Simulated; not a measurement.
The numbers below are computed, except where a source is named.
Species: Po LVII. Configuration: [Ar] 3d10 (the NIST ground configuration). Level of theory: Dirac Kohn-Sham, relativistic LDA (MacDonald-Vosko exchange, VWN5 correlation), spin-unpolarised, spherical densities, finite nucleus; Fermi nuclear charge, rms radius 5.5628 fm (a radial shooting solver on a logarithmic mesh with Libxc functionals).

Radial electron density D(r) = 4 pi r^2 rho(r):

```
   r/bohr * D(r) (the largest magnitude, 152, reaches the edge; | marks zero)
 0.001277 |      *
 0.001585 |         *
 0.001967 |            *
 0.002461 |                *
 0.003055 |                    *
 0.003791 |                         *
 0.004705 |                               *
 0.005839 |                                    *
 0.007306 |                                        *
 0.009067 |                                           *
  0.01125 |                                           *
  0.01397 |                                          *
  0.01733 |                                       *
  0.02151 |                                      *
  0.02691 |                                        *
   0.0334 |                                              *
  0.04146 |                                                     *
  0.05145 |                                                      *
  0.06386 |                                                 *
  0.07925 |                                          *
  0.09915 |                                         *
   0.1231 |                                             *
   0.1527 |                                            *
   0.1895 |                                *
   0.2352 |               *
    0.292 |    *
   0.3653 |*
   0.4533 *
   0.5626 *
```

D(r) has 3 maxima, at r = 0.0104, 0.0483, 0.135 bohr, and minima at 0.0210, 0.0908 bohr, inside which lie 2.06, 11.26 electrons.

The run behind this took 0.07 s (wall time) on one thread (processor not recorded).
